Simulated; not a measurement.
Species: Po+. Configuration: [Hg] 6p3.

All-electron calculation, scalar-relativistic Kohn-Sham, SOGGA, spin-unpolarised, spherical densities, finite nucleus; Fermi nuclear charge, rms radius 5.5628 fm. Program: a radial shooting solver on a logarithmic mesh with Libxc functionals.

Energy parts (eV):
part                       energy
total                  -603511.52
kinetic                 686399.43
electron-nucleus      -1509377.37
Hartree                 230242.10
exchange-correlation    -10775.69

Orbitals (lengths in bohr, moments of r in powers of bohr; <r^-3> diverges for s and p1/2; r(max) is where P^2 peaks; r(90%) holds 90 % of the orbital's charge):
\begin{tabular}{lrrrrrr}
orbital & occ. & eigenvalue (eV) & <1/r> & r(90%) & r(max) & <r^-3> \\ \hline
1s & 2 & -93187.35 & 105.1 & 0.0285 & 0.009484 & - \\
2s & 2 & -16827.62 & 24.72 & 0.102 & 0.05527 & - \\
2p & 6 & -14363.70 & 21.54 & 0.0975 & 0.04623 & 32550 \\
3s & 2 & -4090.441 & 9.158 & 0.248 & 0.1559 & - \\
3p & 6 & -3388.591 & 8.239 & 0.256 & 0.1565 & 7621 \\
3d & 10 & -2692.487 & 7.718 & 0.240 & 0.1275 & 911.1 \\
4s & 2 & -957.4376 & 3.957 & 0.530 & 0.3497 & - \\
4p & 6 & -727.3875 & 3.545 & 0.572 & 0.3697 & 1901 \\
4d & 10 & -467.2774 & 3.193 & 0.616 & 0.3749 & 202.3 \\
4f & 14 & -181.6719 & 2.814 & 0.677 & 0.3345 & 42.12 \\
5s & 2 & -180.2293 & 1.693 & 1.15 & 0.7530 & - \\
5p & 6 & -114.6538 & 1.455 & 1.32 & 0.8393 & 375.8 \\
5d & 10 & -41.6787 & 1.119 & 1.75 & 0.9975 & 27.59 \\
6s & 2 & -24.9348 & 0.6381 & 2.91 & 1.776 & - \\
6p & 3 & -12.9187 & 0.4831 & 3.85 & 2.234 & 38.44 \\
\end{tabular}

The highest occupied level is 6p at -12.919 eV. For comparison, the ionisation energy in NIST's Atomic Spectra Database is 19 eV (semi-empirical). In exact Kohn-Sham theory the highest level is minus the ionisation energy, but local and semilocal functionals leave it too shallow, through self-interaction and a potential that decays too fast; potentials with the right tail come closer. Summed over all electrons, <r^2> = 62.46 bohr^2, which gives a Langevin (diamagnetic) susceptibility term of -49.5 x 10^-6 cm^3/mol. The electron density at the nucleus is 3.483e+06 e/bohr^3 (large components only).

Beside tabulated values, note that spin-unpolarised runs miss the spin-polarisation part of the exchange energy of open shells, and scalar-relativistic runs lack spin-orbit coupling.

Cost: the run behind this took 0.21 s on one thread (processor not recorded).
